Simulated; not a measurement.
Reaction (redistribution): `BNC(C)C` + `F[CH](F)[AlH2]` → `BC(F)F` + `CC(C)[NH][AlH2]`

Gas-phase electronic energies from the program, PBE0-D4/def2-TZVP geometries. CCSD(T)/CBS adds triple-zeta CCSD(T) − MP2 to the extrapolated MP2 energy (def2 sets, frozen cores). Functionals use def2-TZVPP. B3LYP here is the variant with VWN-RPA as its local correlation; programs differ in this. Each species was taken in one conformer, which may not be the lowest. Close contacts that the SMILES don't draw, and that count in the energies: Al···F 1.96 Å in `F[CH](F)[AlH2]`.

```tsv
species	B3LYP-D4 energy (Eh)
`BNC(C)C`	-200.08214
`F[CH](F)[AlH2]`	-482.13470
`BC(F)F`	-264.53085
`CC(C)[NH][AlH2]`	-417.66782
```

Question: Work out ΔE.

Answer: ΔE = (-264.53085) + (-417.66782) − (-200.08214) − (-482.13470) = 0.01817 Eh = +47.7 kJ/mol. CCSD(T)/CBS gives +47.6 kJ/mol.

Largest T1 diagnostic among the species: 0.014.

At CCSD(T), def2-SVP lies +7.9 kJ/mol from the extrapolated value and def2-TZVPP −2.2 kJ/mol. From r2SCAN to r2SCAN0 (25 % exact exchange), in def2-TZVPP and without D4, ΔE moves by −8.8 kJ/mol.

Wall-clock times of runs on species here (7 to 15 atoms): PBE0-D4/def2-TZVPP single point (4 runs), 1.9 to 4.1 s each; CCSD(T)/def2-TZVPP single point (4 runs), 39 s to 17 min each. They ran on 2 to 4 threads of various AMD EPYC and Arm Neoverse processors. The hosts were shared, so the times are rough. The program was a development build.
